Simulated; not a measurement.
A structure relaxed at PBE0-D4/def2-TZVP, charge 0, multiplicity 1:

```xyz
9

Cl    0.328    1.670   -2.249
C     0.084    1.776   -0.555
C    -0.032    0.714    0.233
O     0.031   -0.551   -0.219
As   -0.149   -1.878    1.004
H     0.029    2.777   -0.154
H    -0.185    0.866    1.300
H     1.029   -2.690    0.475
H    -1.135   -2.684    0.165
```

**Question.** Give its formula and SMILES.

**Answer.** C2H4AsClO, `Cl/C=C\O[AsH2]`.

**Question.** Point group (tolerance 0.08 Å, 0.16 Å for H)?

**Answer.** Cs.

**Question.** Summarise the bond lengths by kind.

**Answer.** 1 × C–Cl 1.715 Å; 1 × C–C 1.328 Å; 2 × C–H 1.079 to 1.089 Å; 1 × C–O 1.344 Å; 1 × As–O 1.813 Å; 2 × As–H 1.525 Å.

Program: an electronic-structure code.

Wall times of runs on this molecule (9 atoms): PBE0-D4/def2-TZVP relaxation, 65 s; PBE0-D4/def2-TZVP vibrational analysis, 2.7 min. They ran on 4 threads (processor not recorded). The program was a development build.
